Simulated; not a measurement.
The numbers below are computed, except where a source is named.
All-electron atom: the einsteinium ion Es3+ in [Xe] 4f14 5d10 5f10 6s1 6p6 7p1 (not the ground configuration). Code: a radial shooting solver on a logarithmic mesh with Libxc functionals. Model: scalar-relativistic Kohn-Sham, LDA (Slater exchange, Perdew-Wang correlation), spin-polarised, spherical densities, point nucleus; open shells are filled with parallel spins first (spin-orbit coupling, left out, can overturn this in heavy ions).

X-ray form factor f0, the Fourier transform of the density (f0(0) = 96):

| sin(theta)/lambda (1/angstrom) | f0 (electrons) |
|---|---|
| 0.05 | 94.947 |
| 0.1 | 92.152 |
| 0.15 | 88.325 |
| 0.2 | 83.997 |
| 0.25 | 79.469 |
| 0.3 | 74.963 |
| 0.4 | 66.678 |
| 0.5 | 59.779 |
| 0.6 | 54.106 |
| 0.8 | 45.271 |
| 1 | 38.694 |
| 1.25 | 32.454 |
| 1.5 | 27.447 |
| 2 | 19.896 |

Run time: the run behind this took 0.44 s of wall time on one thread (processor not recorded).
